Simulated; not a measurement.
Species: the carbon ion C0.25+. Configuration: [He] 2s2 2p(up 1, down 0.75) (fractional occupations, a model configuration). All-electron calculation, non-relativistic Kohn-Sham, r2SCAN, spin-polarised, spherical densities, point nucleus; meta-GGA in the generalised Kohn-Sham scheme. Program: a radial shooting solver on a logarithmic mesh with Libxc functionals.

Radial electron density D(r) = 4 pi r^2 rho(r):

| r (bohr) | D(r) (e/bohr) | spin D(r) |
|---|---|---|
| 0.01279 | 0.2261 | 0.0000135 |
| 0.01419 | 0.2737 | 0.0000164 |
| 0.01575 | 0.3308 | 0.0000200 |
| 0.01747 | 0.3989 | 0.0000243 |
| 0.01954 | 0.4868 | 0.0000299 |
| 0.02169 | 0.5842 | 0.0000362 |
| 0.02406 | 0.6991 | 0.0000440 |
| 0.0267 | 0.8341 | 0.0000533 |
| 0.02963 | 0.9916 | 0.0000648 |
| 0.03314 | 1.190 | 0.0000799 |
| 0.03677 | 1.402 | 0.0000973 |
| 0.0408 | 1.646 | 0.000119 |
| 0.04527 | 1.921 | 0.000146 |
| 0.05063 | 2.254 | 0.000183 |
| 0.05618 | 2.598 | 0.000227 |
| 0.06234 | 2.973 | 0.000283 |
| 0.06917 | 3.375 | 0.000357 |
| 0.07676 | 3.799 | 0.000455 |
| 0.08585 | 4.268 | 0.000597 |
| 0.09526 | 4.702 | 0.000776 |
| 0.1057 | 5.119 | 0.00102 |
| 0.1173 | 5.501 | 0.00135 |
| 0.1301 | 5.826 | 0.00180 |
| 0.1456 | 6.088 | 0.00247 |
| 0.1615 | 6.226 | 0.00332 |
| 0.1792 | 6.245 | 0.00447 |
| 0.1989 | 6.130 | 0.00600 |
| 0.2207 | 5.879 | 0.00804 |
| 0.2468 | 5.462 | 0.0109 |
| 0.2739 | 4.958 | 0.0145 |
| 0.3039 | 4.373 | 0.0189 |
| 0.3372 | 3.746 | 0.0245 |
| 0.3741 | 3.124 | 0.0313 |
| 0.4185 | 2.515 | 0.0402 |
| 0.4643 | 2.051 | 0.0503 |
| 0.5152 | 1.718 | 0.0619 |
| 0.5717 | 1.532 | 0.0748 |
| 0.6344 | 1.487 | 0.0887 |
| 0.7096 | 1.572 | 0.104 |
| 0.7873 | 1.734 | 0.118 |
| 0.8736 | 1.934 | 0.131 |
| 0.9694 | 2.120 | 0.140 |
| 1.076 | 2.254 | 0.145 |
| 1.203 | 2.305 | 0.145 |
| 1.335 | 2.250 | 0.140 |
| 1.481 | 2.100 | 0.130 |
| 1.644 | 1.870 | 0.116 |
| 1.838 | 1.563 | 0.0974 |
| 2.04 | 1.256 | 0.0791 |
| 2.263 | 0.9577 | 0.0613 |
| 2.511 | 0.6918 | 0.0451 |
| 2.787 | 0.4719 | 0.0314 |
| 3.117 | 0.2923 | 0.0198 |
| 3.459 | 0.1754 | 0.0121 |
| 3.838 | 0.09870 | 0.00682 |
| 4.258 | 0.05196 | 0.00354 |
| 4.725 | 0.02552 | 0.00167 |
| 5.285 | 0.01093 | 0.000654 |
| 5.864 | 0.004570 | 0.000238 |
| 6.507 | 0.001748 | 0.0000721 |

D(r) has 2 maxima, at r = 0.172, 1.19 bohr, and minima at 0.624 bohr, inside which lie 2.13 electrons.

The calculation behind this took 0.1 s of wall time on one thread (processor not recorded).
